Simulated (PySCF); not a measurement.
Al₂O₃, neutral, multiplicity 1. Atoms are numbered in the order given.

```xyz
5

Al     0.0000     0.0000    -1.6797
Al     0.0000     0.0000     1.6797
O      0.0000     0.0000    -3.2761
O      0.0000     0.0000     0.0000
O      0.0000     0.0000     3.2761
```
Charge 0, spin multiplicity 1.

Geometry: ωB97X-D3(BJ)/def2-SVP. Other conformers were not sampled.

These are PBE/def2-TZVP (PySCF) values and carry that method's errors.

ESP charges are fitted to the potential on shells at 1.4 to 2.0 van der Waals radii. Atomic charges (e):

```csv
atom,meta-Löwdin,ESP fit,Mulliken,Löwdin,IAO
Al1,1.12,0.84,0.46,0.18,1.21
Al2,1.12,0.84,0.46,0.18,1.21
O3,-0.71,-0.67,-0.41,-0.20,-0.76
O4,-0.83,-0.34,-0.10,0.04,-0.91
O5,-0.71,-0.67,-0.41,-0.20,-0.76
```
